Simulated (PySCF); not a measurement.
thioethanol (C2H6S), singlet, geometry from GFN2-xTB.

PySCF was given this input:
```python
from pyscf import gto, scf, dft

mol = gto.M(
    atom='''
C     1.52061639    0.69110205   -0.00537013
C     0.01160357    0.83116525    0.00317706
S    -0.76180616   -0.83788851    0.00077464
H    -2.02039087   -0.40414507    0.00913826
H    -0.33041049    1.34965505    0.89884698
H    -0.33986788    1.35660473   -0.88474809
H     1.98452811    1.67524859   -0.00399531
H     1.85553895    0.14418625    0.87317856
H     1.84618103    0.15106283   -0.89165625
''',
    basis='6-31g',
    verbose=4,
)

mf = dft.RKS(mol)
mf.xc = 'pbe'
mf.kernel()
```

**Question.** Estimate the Mulliken (on the basis functions themselves) charges in atom order that PBE/6-31G (PySCF) returns for this input.

**Answer.** C1 -0.45, C2 -0.54, S3 0.03, H4 0.05, H5 0.19, H6 0.19, H7 0.17, H8 0.18, H9 0.18

**Question.** What is the computed number of basis functions (PBE/6-31G)?

**Answer.** 43

**Question.** Predict the dipole moment from PBE/6-31G.

**Answer.** 2.08 D

**Question.** What is the computed HOMO energy (PBE/6-31G)?

**Answer.** -5.36 eV

**Question.** Estimate the HOMO-LUMO gap that PBE/6-31G returns for this input.

**Answer.** 5.66 eV
